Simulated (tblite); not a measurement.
Species: C5H9NOSi.
Bonds: N1–C2 (triple), C2–C3, C3–O4, O4–Si5, Si5–C6, C6–C7, C7–C8, Si5–C8. Hydrogens: H9, H10 on C3; H11 on Si5; H12, H13 on C6; H14, H15 on C7; H16, H17 on C8.

Structure optimised with GFN2-xTB, isolated species.

Task: What internal coordinates does the optimisation give?

Result: 
```tsv
bond	length (Å)
N1≡C2	1.142
C2–C3	1.450
C3–O4	1.395
O4–Si5	1.626
Si5–C6	1.908
C6–C7, C7–C8	1.542
Si5–C8	1.894
C3–H9, C3–H10	1.099
Si5–H11	1.466
C6–H12, C8–H16	1.086
C6–H13, C8–H17	1.088
C7–H14	1.089
C7–H15	1.089
```

Bonds in one row agree within 0.01 Å and their mean is given. A selection of angles:
```tsv
angle	degrees
N1–C2–C3	179.5
C2–C3–O4	110.1
C3–O4–Si5	128.0
O4–Si5–C6	120.4
O4–Si5–C8	111.3
C6–Si5–C8	76.9
Si5–C6–C7	89.5
C6–C7–C8	100.2
```

Dihedral angles: C2–C3–O4–Si5 175° (antiperiplanar); C3–O4–Si5–C6 95° (anticlinal); O4–Si5–C6–C7 120° (anticlinal); Si5–C6–C7–C8 -15° (synperiplanar); C6–C7–C8–Si5 15° (synperiplanar); O4–Si5–C8–C7 -130° (anticlinal). The mirror-image conformer, all signs reversed, is as good.

The C–C distances run from 1.450 Å (C2–C3, drawn single) to 1.542 Å (C6–C7, drawn single), a spread of 0.092 Å. Si5 (oxygen-bound silicon) has angles from 76.9° to 120.4°. The 4-membered ring Si5–C6–C7–C8 has internal angles of 76.9° to 100.2° (sum 357°, against 360° for a flat polygon); it is puckered, 0.10 Å rms from its mean plane, widest ring torsion 15°.

Point group: C1 (no symmetry element, even within 0.4 Å). Its GFN2-xTB frequencies are all real (lowest 16 cm⁻¹). One conformer, not necessarily the lowest.

The numbers are calculated, not measured.

Wall-clock times with 17 atoms in the input: GFN2-xTB geometry optimisation, 0.77 s; GFN2-xTB harmonic vibrations run, 1 s. They ran on one thread of Arm Neoverse N1. This isn't a like-for-like benchmark. The hosts were shared with other jobs.
